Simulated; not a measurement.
The gradient vanishes at this geometry of [WH5]+ (point group C4v).

```xyz
6

W      0.0000     0.0000     0.2946
H      0.0000     0.0000     1.9873
H      1.4449     0.0000    -0.5705
H      0.0000     1.4449    -0.5705
H     -1.4449     0.0000    -0.5705
H      0.0000    -1.4449    -0.5705
```
Charge +1, spin multiplicity 1.

A frequency calculation with PBE-D3(BJ)/def2-TZVP with def2 ECPs, restricted follows. What does it show?

Saddle of order 2, 258i, 258i cm⁻¹. Vibrational wavenumbers (cm⁻¹): 258i, 258i, 508, 990, 990, 992, 1030, 2011, 2030, 2052, 2052, 2058. The lowest imaginary mode moves mainly H3, H5. Stepping along it and relaxing lowers the energy by 2.00 kcal/mol: the bonds are kept, in a shape that is five-coordinate with largest angles of 120° and 120° (that point against this one: sorted bond angles differing by up to 31°), and the point group is then C2v (minimum). The finite-difference Hessian keeps the D3 coordination weights fixed. Spin–orbit coupling is left out, which matters for heavy atoms.
